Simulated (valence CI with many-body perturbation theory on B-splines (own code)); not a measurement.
# Energy levels of Cf91+

Computed by configuration interaction combined with many-body perturbation theory (CI+MBPT): five valence electrons over a frozen Dirac-Fock core [He], radial functions for each j: 9 s, 9 p, 8 d, 6 f, 3 g, 1 h, with the one-electron correlation potential Σ1 (screened to all orders), the two-electron term Σ2, the three-electron term Σ3, Breit, model QED; selected single and double excitations, second order for the rest, scaled by the run's own slope (own B-spline code, finite nucleus).

No measured spectrum was set against this ion. As an estimate, large intervals hold to a few tenths of a per cent, small ones and those within an open d or f shell to about a per cent. Among the levels kept, up to 1900 cm⁻¹ of a level comes from second order outside the variational space, and about a tenth of that is noise between levels of different J, which matters for small intervals.

Levels 1 to 36 of 36, with energies above the lowest level, (2s^2 2p1/2^2 2p3/2) J=3/2. "Leading %" is the weight of the configuration and term that name the level; weights of strongly mixed levels are sums over their largest components and can fall short, so below about 35 % the name and the second component can differ from the true leading terms, or belong to a minority configuration. In the jj column 3d3/2^4 stands for four electrons in 3d with j = 3/2.

```csv
No.,Configuration,Term,J,E (eV),Leading %,Leading jj,Second component,g
1,2s2 2p3,2P°,3/2,0,50,2s^2 2p1/2^2 2p3/2 (100 %),28 % 2s2 2p3 2D°,1.274
2,2s2 2p3,4S°,3/2,5424,56,2s^2 2p1/2 2p3/2^2 (100 %),44 % 2s2 2p3 2D°,1.409
3,2s2 2p3,2D°,5/2,5443,100,2s^2 2p1/2 2p3/2^2 (100 %),,1.128
4,2s2 2p3,2P°,1/2,5531,100,2s^2 2p1/2 2p3/2^2 (100 %),,0.567
5,2s 2p4,4P,5/2,5979,68,2s 2p1/2^2 2p3/2^2 (100 %),32 % 2s 2p4 2D,1.401
6,2s 2p4,2S,1/2,6141,66,2s 2p1/2^2 2p3/2^2 (100 %),23 % 2s 2p4 4P,1.922
7,2s 2p4,2P,3/2,6142,54,2s 2p1/2^2 2p3/2^2 (100 %),34 % 2s 2p4 2D,1.142
8,2s2 2p3,2P°,3/2,10980,50,2s^2 2p3/2^3 (99 %),28 % 2s2 2p3 2D°,1.264
9,2s 2p4,4P,3/2,11454,87,2s 2p1/2 2p3/2^3 (100 %),9 % 2s 2p4 2D,1.569
10,2s 2p4,2D,5/2,11496,68,2s 2p1/2 2p3/2^3 (100 %),32 % 2s 2p4 4P,1.252
11,2s 2p4,2P,1/2,11611,66,2s 2p1/2 2p3/2^3 (100 %),34 % 2s 2p4 4P,1.303
12,2s 2p4,2D,3/2,11612,57,2s 2p1/2 2p3/2^3 (100 %),42 % 2s 2p4 2P,0.960
13,2p5,2P°,3/2,12225,99,2p1/2^2 2p3/2^3 (99 %),,1.269
14,2s2 2p2 3s,4P,1/2,15163,45,2s^2 2p1/2^2 3s (100 %),33 % 2s2 2p2 3s 2S,1.966
15,2s2 2p2 3p,2P°,1/2,15332,48,2s^2 2p1/2^2 3p1/2 (100 %),37 % 2s2 2p2 3p 4D°,0.625
16,2s2 2p2 3p,2P°,3/2,16948,36,2s^2 2p1/2^2 3p3/2 (100 %),19 % 2s2 2p2 3p 4D°,1.306
17,2s2 2p2 3d,2D,3/2,17072,44,2s^2 2p1/2^2 3d3/2 (100 %),32 % 2s2 2p2 3d 4F,0.770
18,2s 2p4,4P,1/2,17083,43,2s 2p3/2^4 (100 %),34 % 2s 2p4 2S,1.880
19,2s2 2p2 3d,2D,5/2,17446,38,2s^2 2p1/2^2 3d5/2 (100 %),18 % 2s2 2p2 3d 4D,1.175
20,2p5,2P°,1/2,17703,100,2p1/2 2p3/2^4 (100 %),,0.567
21,2s2 2p2 3s,4P,3/2,20624,88,2s^2 2p1/2 2p3/2 3s (100 %),10 % 2s2 2p2 3s 2P,1.627
22,2s2 2p2 3s,2P,1/2,20639,67,2s^2 2p1/2 2p3/2 3s (100 %),33 % 2s2 2p2 3s 4P,1.269
23,2s2 2p2 3s,2D,5/2,20640,66,2s^2 2p1/2 2p3/2 3s (100 %),34 % 2s2 2p2 3s 4P,1.269
24,2s2 2p2 3s,2D,3/2,20652,64,2s^2 2p1/2 2p3/2 3s (100 %),35 % 2s2 2p2 3s 2P,0.911
25,2s2 2p2 3p,4P°,1/2,20788,50,2s^2 2p1/2 2p3/2 3p1/2 (100 %),28 % 2s2 2p2 3p 4D°,1.712
26,2s2 2p2 3p,4D°,3/2,20793,53,2s^2 2p1/2 2p3/2 3p1/2 (100 %),23 % 2s2 2p2 3p 2D°,1.092
27,2s2 2p2 3p,2F°,5/2,20802,51,2s^2 2p1/2 2p3/2 3p1/2 (100 %),30 % 2s2 2p2 3p 2D°,1.003
28,2s2 2p2 3p,2P°,3/2,20882,43,2s^2 2p1/2 2p3/2 3p1/2 (99 %),23 % 2s2 2p2 3p 2D°,1.268
29,2s 2p3 3s,4P°,5/2,21122,49,2s 2p1/2^2 2p3/2 3s (100 %),24 % 2s 2p3 3s 6S°,1.543
30,2s 2p3 3s,2P°,3/2,21168,36,2s 2p1/2^2 2p3/2 3s (99 %),22 % 2s 2p3 3s 4S°,1.373
31,2s 2p3 3s,2P°,1/2,21268,44,2s 2p1/2^2 2p3/2 3s (100 %),29 % 2s 2p3 3s 4D°,0.813
32,2s 2p3 3s,2P°,3/2,21285,40,2s 2p1/2^2 2p3/2 3s (100 %),20 % 2s 2p3 3s 4S°,1.349
33,2s 2p3 3p,2D,5/2,21302,27,2s 2p1/2^2 2p3/2 3p1/2 (100 %),19 % 2s 2p3 3p 4D,1.278
34,2s 2p3 3p,4P,3/2,21305,30,2s 2p1/2^2 2p3/2 3p1/2 (100 %),19 % 2s 2p3 3p 6P,1.602
35,2s 2p3 3p,2P,1/2,21434,37,2s 2p1/2^2 2p3/2 3p1/2 (100 %),19 % 2s 2p3 3p 4P,1.255
36,2s 2p3 3p,2D,3/2,21435,36,2s 2p1/2^2 2p3/2 3p1/2 (100 %),20 % 2s 2p3 3p 4F,0.942
```

The ionisation energy to 2s2 2p2 3P_0 of the next ion comes out as 30458 eV (NIST: 30500 ± 300 eV (theoretical)). All 36 levels together are meant to be complete up to 22118 eV.

Cost: the run behind this took 39 s on one thread of Intel Xeon Platinum 8259CL (Skylake/Cascade Lake). The host was shared with other jobs, which can slow a run.
